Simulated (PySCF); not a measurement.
**How the electrostatic solvation energy scales with the dielectric constant**

System: C3H4BCl (SMILES C#CB(C)Cl), singlet, geometry from GFN2-xTB. Level: HF/6-31G run with PySCF. Sums are taken with unrounded values, so a last digit can differ.

IEF-PCM at a fixed geometry gives E(solvent) - E(gas) = -3.59 kcal/mol in methanol (ε = 32.613). Other solvents: 2-propanol (ε = 19.264), dichloromethane (ε = 8.93).

Estimate the other solvents by scaling with f(ε) = (ε - 1)/(2ε + 1) (Onsager, for a dipole).

f = 0.4774 for methanol; each estimate is -3.59 × f(ε)/0.4774.
| solvent | f(ε) | estimate (kcal/mol) | IEF-PCM run (kcal/mol) |
|---|---|---|---|
| 2-propanol | 0.4621 | -3.48 | -3.47 |
| dichloromethane | 0.4205 | -3.16 | -3.13 |
The scaling leaves out higher multipoles, the cavity's shape and the solute's polarisation. Cavity and dispersion terms are in neither column.
